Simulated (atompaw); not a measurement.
# Pm: PAW (atompaw) pseudisation with LDA (PW92), scalar-relativistic reference atom.

- Element: Pm (Z = 61)
- Generator: atompaw 4.2.0.5
- Type: PAW
- Functional: LDA (PW92)
- Relativity: scalar-relativistic
- Frozen core: [Kr] 4d10
- Valence charge: 15
- Reference configuration: 4f5 5s2 5p6 5d0 6s0 6p0 (charge +2)
- Partial waves: 5s (bound): rc 2.25 bohr; 6s (bound, empty): rc 3.00 bohr; 5p (bound): rc 2.85 bohr; 6p (bound, empty): rc 3.00 bohr; 5d (bound, empty): rc 2.60 bohr; 5d channel at 1.3 Ry: rc 3.00 bohr; 4f (bound): rc 1.45 bohr; 4f channel at -0.75 Ry: rc 1.45 bohr
- Local potential: vpsmatchnc scheme with l = 4 at -0.5 Ry, radius 2.20 bohr
- Core correction: smooth core density matched at 2.65 bohr
- Augmentation charge: besselshape compensation charge, radius 2.95 bohr; PAW radius 3.00 bohr; waves and projectors: custom rrkj vanderbiltortho

All-electron outer shells of the reference configuration (LDA (PW92), scalar-relativistic, ld1.x):

```json
{"shell": "4p", "level (eV)": "-249.28", "outermost node (bohr)": "0.31", "outermost maximum (bohr)": "0.58"}
{"shell": "4d", "level (eV)": "-135.77", "outermost node (bohr)": "0.29", "outermost maximum (bohr)": "0.60"}
{"shell": "5s", "level (eV)": "-55.27", "outermost node (bohr)": "0.70", "outermost maximum (bohr)": "1.29"}
{"shell": "5p", "level (eV)": "-35.95", "outermost node (bohr)": "0.75", "outermost maximum (bohr)": "1.46"}
{"shell": "4f", "level (eV)": "-15.48", "outermost node (bohr)": "–", "outermost maximum (bohr)": "0.64"}
{"shell": "5d", "level (eV)": "-13.75", "outermost node (bohr)": "0.86", "outermost maximum (bohr)": "2.07"}
{"shell": "6s", "level (eV)": "-13.60", "outermost node (bohr)": "1.71", "outermost maximum (bohr)": "3.24"}
{"shell": "6p", "level (eV)": "-9.59", "outermost node (bohr)": "2.01", "outermost maximum (bohr)": "3.91"}
```

Q: Does the generator finish with these settings?

A: Yes, a potential is produced.

Q: Estimate the cutoffs (Ry, on a coarse ladder) from which the occupation-weighted sum of valence levels, in a spherical-Bessel basis at the reference potential, stays within 10 and 1 mRy of its value at 400 Ry.

A: 70 Ry and 110 Ry.

Q: Does the potential have ghost states?

A: Ghost state, extra bound levels that the all-electron valence spectrum of the same l lacks: s at -18.1 eV. A true bound ghost makes a file unfit for plane-wave use. The logarithmic derivative shows an extra or strongly shifted pseudo pole above the reference energy (p near 1.02 Ry).

Q: Is the overlap operator S = 1 + Σ q|β⟩⟨β| positive definite (Bessel basis up to 400 Ry)?

A: Yes: its lowest eigenvalue is 0.39 (s channel).

Q: Which valence shell sets the plane-wave cutoff?

A: 4f: its level needs 90 Ry to come within 1 mRy, against 12 Ry for 5s.

Timing: the atompaw run behind this took 13 s (wall time) on one thread (processor not recorded).
